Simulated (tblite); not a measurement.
Compound: C3H11ClSi3.
Numbering: `[CH2:1]=[C:2]([CH3:3])[Si@@H:4]([Cl:5])[SiH2:6][SiH3:7]` (hydrogens: H8, H9 on C1; H10, H11, H12 on C3; H13 on Si4; H14, H15 on Si6; H16, H17, H18 on Si7)

Computed with GFN2-xTB (tblite), gas phase: L-BFGS steps from a force-field or distance-geometry start until the largest atomic force falls under 0.01 eV/Å.

Step 11: E = -591.9920 eV
```
atom  x, y, z in Å  |  force x, y, z in eV/Å
C1     -1.3381   -1.6721   -1.0403    0.003   0.138  -0.013
C2     -1.5413   -0.6623   -0.1986    0.104  -0.080   0.130
C3     -2.9158   -0.1069    0.0377    0.094  -0.037  -0.096
Si4    -0.1048    0.2161    0.6851    0.048  -0.055  -0.056
Cl5     1.0606   -1.2698    1.5078   -0.054   0.041  -0.004
Si6     1.2122    1.4192   -0.8209    0.047  -0.190   0.127
Si7     3.3057    0.4189   -0.8657   -0.002   0.079  -0.065
H8     -2.1495   -2.1372   -1.5827   -0.021  -0.013   0.073
H9     -0.3589   -2.0784   -1.2558   -0.084   0.120   0.136
H10    -3.0928    0.1068    1.0916    0.042  -0.101  -0.077
H11    -3.6706   -0.7957   -0.3299   -0.112   0.006   0.024
H12    -3.0075    0.8312   -0.5049   -0.058   0.099  -0.024
H13    -0.5789    0.9276    1.8822   -0.115  -0.045  -0.087
H14     1.2468    2.8378   -0.4420    0.010   0.042   0.030
H15     0.5656    1.4499   -2.1396   -0.045  -0.010  -0.040
H16     4.1219    0.9126    0.2418    0.076   0.033   0.004
H17     3.1909   -1.0267   -0.6976    0.020  -0.054  -0.047
H18     4.0457    0.6355   -2.1093    0.048   0.030  -0.015
```

Step 12: E = -591.9982 eV
```
atom  x, y, z in Å  |  force x, y, z in eV/Å
C1     -1.3385   -1.6687   -1.0417    0.035   0.057  -0.016
C2     -1.5434   -0.6607   -0.2006    0.052  -0.104   0.127
C3     -2.9165   -0.1080    0.0355    0.027  -0.007  -0.069
Si4    -0.1090    0.2092    0.6844    0.067   0.105  -0.053
Cl5     1.0523   -1.2626    1.5102    0.019  -0.066   0.041
Si6     1.2143    1.4138   -0.8170   -0.010  -0.110   0.082
Si7     3.3097    0.4204   -0.8696   -0.008   0.061  -0.046
H8     -2.1483   -2.1390   -1.5804   -0.022  -0.016   0.046
H9     -0.3568   -2.0742   -1.2463   -0.087   0.103   0.096
H10    -3.0913    0.1025    1.0893    0.040  -0.074  -0.031
H11    -3.6796   -0.7916   -0.3263   -0.062   0.000  -0.010
H12    -3.0052    0.8322   -0.5031   -0.078   0.112  -0.037
H13    -0.5861    0.9213    1.8804   -0.118  -0.034  -0.094
H14     1.2430    2.8379   -0.4450    0.020  -0.016   0.038
H15     0.5619    1.4539   -2.1359   -0.018  -0.032  -0.007
H16     4.1295    0.9102    0.2354    0.081   0.046   0.031
H17     3.1996   -1.0254   -0.7030    0.010  -0.068  -0.042
H18     4.0557    0.6352   -2.1075    0.051   0.042  -0.055
```

Step 13: E = -592.0024 eV
```
atom  x, y, z in Å  |  force x, y, z in eV/Å
C1     -1.3387   -1.6655   -1.0431    0.029  -0.004  -0.003
C2     -1.5439   -0.6615   -0.1992   -0.017  -0.071   0.087
C3     -2.9165   -0.1086    0.0327   -0.036   0.026  -0.031
Si4    -0.1106    0.2064    0.6831    0.058   0.157  -0.025
Cl5     1.0472   -1.2592    1.5126    0.058  -0.117   0.063
Si6     1.2155    1.4085   -0.8131   -0.040  -0.013   0.014
Si7     3.3123    0.4224   -0.8729    0.019   0.019  -0.016
H8     -2.1477   -2.1405   -1.5781   -0.021  -0.011   0.026
H9     -0.3566   -2.0697   -1.2384   -0.039   0.064   0.052
H10    -3.0896    0.0983    1.0870    0.032  -0.048  -0.003
H11    -3.6865   -0.7887   -0.3241   -0.007   0.008  -0.035
H12    -3.0053    0.8347   -0.5023   -0.071   0.076  -0.027
H13    -0.5932    0.9166    1.8775   -0.118  -0.019  -0.087
H14     1.2408    2.8376   -0.4462    0.026  -0.070   0.040
H15     0.5591    1.4558   -2.1335    0.007  -0.048   0.034
H16     4.1360    0.9094    0.2317    0.066   0.045   0.025
H17     3.2055   -1.0257   -0.7074    0.007  -0.041  -0.043
H18     4.0633    0.6359   -2.1073    0.045   0.049  -0.070
```

Step 14: E = -592.0059 eV
```
atom  x, y, z in Å  |  force x, y, z in eV/Å
C1     -1.3389   -1.6628   -1.0441   -0.001  -0.039   0.026
C2     -1.5446   -0.6633   -0.1964   -0.065  -0.010   0.034
C3     -2.9171   -0.1085    0.0298   -0.070   0.047   0.007
Si4    -0.1107    0.2070    0.6815    0.033   0.110   0.013
Cl5     1.0443   -1.2586    1.5156    0.062  -0.115   0.060
Si6     1.2157    1.4040   -0.8097   -0.028   0.062  -0.051
Si7     3.3149    0.4243   -0.8758    0.056  -0.022   0.008
H8     -2.1475   -2.1418   -1.5756   -0.014  -0.005   0.010
H9     -0.3568   -2.0649   -1.2311    0.022   0.017   0.010
H10    -3.0875    0.0939    1.0851    0.014  -0.020   0.015
H11    -3.6923   -0.7863   -0.3231    0.038   0.018  -0.053
H12    -3.0067    0.8381   -0.5023   -0.055   0.023  -0.007
H13    -0.6013    0.9125    1.8734   -0.117   0.004  -0.064
H14     1.2397    2.8359   -0.4464    0.029  -0.097   0.043
H15     0.5570    1.4564   -2.1309    0.020  -0.059   0.055
H16     4.1425    0.9097    0.2292    0.041   0.035   0.003
H17     3.2104   -1.0266   -0.7118    0.008   0.000  -0.046
H18     4.0701    0.6375   -2.1086    0.028   0.051  -0.062
```

Q: Estimate the geometry and energy of step 15. (The exact step hangs on the optimiser's Hessian estimate; all steps are aligned on step 14, rigid shifts and turns removed.)

A: E = -592.0087 eV, largest force 0.121 eV/Å
```
atom  x, y, z in Å  |  force x, y, z in eV/Å
C1     -1.3391   -1.6610   -1.0442   -0.029  -0.050   0.056
C2     -1.5461   -0.6647   -0.1937   -0.071   0.049  -0.013
C3     -2.9188   -0.1076    0.0276   -0.066   0.048   0.033
Si4    -0.1103    0.2093    0.6801    0.003   0.011   0.039
Cl5     1.0430   -1.2604    1.5193    0.039  -0.076   0.039
Si6     1.2155    1.4011   -0.8077    0.018   0.079  -0.083
Si7     3.3180    0.4256   -0.8781    0.078  -0.040   0.014
H8     -2.1478   -2.1429   -1.5731   -0.001  -0.003  -0.002
H9     -0.3564   -2.0606   -1.2247    0.056  -0.019  -0.019
H10    -3.0856    0.0898    1.0840   -0.011   0.008   0.028
H11    -3.6964   -0.7841   -0.3234    0.057   0.022  -0.065
H12    -3.0088    0.8414   -0.5025   -0.041  -0.016   0.013
H13    -0.6105    0.9092    1.8687   -0.114   0.029  -0.030
H14     1.2394    2.8326   -0.4456    0.031  -0.083   0.050
H15     0.5557    1.4556   -2.1277    0.016  -0.064   0.044
H16     4.1486    0.9107    0.2271    0.018   0.025  -0.018
H17     3.2145   -1.0273   -0.7164    0.009   0.030  -0.046
H18     4.0763    0.6398   -2.1108    0.006   0.050  -0.042
```

The energy changes by -0.0028 eV. The first-order estimate −F·Δx gives -0.0039 eV and the mean of the old and new forces, exact on a quadratic surface, -0.0029 eV. The step makes an angle of 58° with the force vector and moves no atom by more than 0.011 Å.

What follows is the cost of the whole relaxation. Time: 3.2 s wall. Hardware: one thread of an Arm Neoverse N1, shared host.
